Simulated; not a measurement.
Species: Es. Configuration: [Rn] 5f11 7s2 (the NIST ground configuration). All-electron calculation, scalar-relativistic Kohn-Sham, HCTH/407, spin-polarised, spherical densities, point nucleus; open shells are filled with parallel spins first (spin-orbit coupling, left out, can overturn this in heavy ions). Program: a radial shooting solver on a logarithmic mesh with Libxc functionals.

Local quantities along the radius. ELF = 1/(1 + alpha^2) is the electron localisation function; alpha = (tau - tau_W)/tau_unif compares the Pauli kinetic energy density with that of the uniform gas (summed over spins); 4 pi r^2 rho is in e/bohr; s = |grad rho|/(2 (3 pi^2)^(1/3) rho^(4/3)) is the reduced gradient. tau is taken from the large components.

r (bohr),ELF,alpha,4 pi r^2 rho,s
0.0005084,1.000,0.01402,14.51,1.396
0.0005966,1.000,0.01499,17.77,1.268
0.0007001,1.000,0.01612,21.70,1.156
0.0008282,1.000,0.01752,26.66,1.056
0.0009719,1.000,0.01914,32.29,0.9745
0.001141,1.000,0.02110,38.91,0.9050
0.001338,0.999,0.02352,46.60,0.8464
0.001571,0.999,0.02655,55.42,0.7978
0.001858,0.999,0.03063,65.90,0.7566
0.00218,0.999,0.03570,76.94,0.7260
0.002559,0.998,0.04242,88.81,0.7035
0.003003,0.997,0.05151,101.2,0.6887
0.003524,0.996,0.06414,113.5,0.6815
0.004135,0.993,0.08215,125.0,0.6816
0.004892,0.988,0.1102,135.4,0.6894
0.00574,0.978,0.1510,142.6,0.7037
0.006736,0.956,0.2142,146.5,0.7233
0.007905,0.910,0.3142,146.5,0.7447
0.009277,0.818,0.4716,142.9,0.7604
0.01097,0.658,0.7216,136.5,0.7559
0.01288,0.484,1.032,130.4,0.7108
0.01511,0.365,1.318,127.3,0.6113
0.01774,0.336,1.406,130.3,0.4739
0.02081,0.397,1.233,141.4,0.3508
0.02462,0.535,0.9332,160.4,0.2866
0.02889,0.667,0.7067,180.7,0.2909
0.0339,0.740,0.5933,195.7,0.3374
0.03979,0.736,0.5983,198.6,0.4032
0.04669,0.644,0.7432,187.8,0.4618
0.05523,0.468,1.065,169.3,0.4665
0.06481,0.355,1.348,158.2,0.3713
0.07606,0.394,1.241,163.4,0.2406
0.08926,0.553,0.8987,181.2,0.1997
0.1047,0.682,0.6823,194.2,0.2585
0.1229,0.684,0.6801,185.2,0.3617
0.1454,0.517,0.9658,154.4,0.4412
0.1706,0.334,1.411,128.6,0.3682
0.2002,0.374,1.294,126.6,0.1938
0.235,0.586,0.8401,140.5,0.1678
0.2758,0.708,0.6418,142.8,0.2741
0.3262,0.663,0.7125,116.9,0.4326
0.3828,0.455,1.093,80.73,0.5443
0.4492,0.296,1.543,56.94,0.4497
0.5272,0.412,1.194,50.65,0.2686
0.6186,0.609,0.8020,49.75,0.2779
0.7318,0.622,0.7803,43.67,0.3844
0.8588,0.524,0.9538,33.88,0.4682
1.008,0.446,1.113,25.04,0.4968
1.183,0.456,1.092,18.70,0.5090
1.388,0.505,0.9895,13.78,0.5737
1.642,0.504,0.9914,9.221,0.7201
1.927,0.410,1.200,5.622,0.9212
2.261,0.256,1.703,3.135,1.132
2.653,0.151,2.371,1.742,1.224
3.114,0.150,2.379,1.078,1.147
3.654,0.295,1.544,0.7453,1.126
4.322,0.619,0.7840,0.5008,1.355
5.072,0.849,0.4221,0.3074,1.762
5.952,0.939,0.2547,0.1671,2.330
6.985,0.968,0.1830,0.07889,3.362
8.197,0.969,0.1792,0.02831,5.890
9.697,0.934,0.2650,0.006312,11.59
11.38,0.782,0.5283,0.001048,23.47
13.35,0.344,1.382,0.0001238,52.29

On this mesh the ELF has minima near r = 0.018, 0.065, 0.17, 0.45, 1.0, 3.1 bohr, which separate the shells, and maxima near 0.034 (0.74), 0.12 (0.68), 0.28 (0.71), 0.73 (0.62), 1.4 (0.51), 8.2 (0.97).

Run time: the run behind this took 0.55 s (wall time) on one thread (processor not recorded).
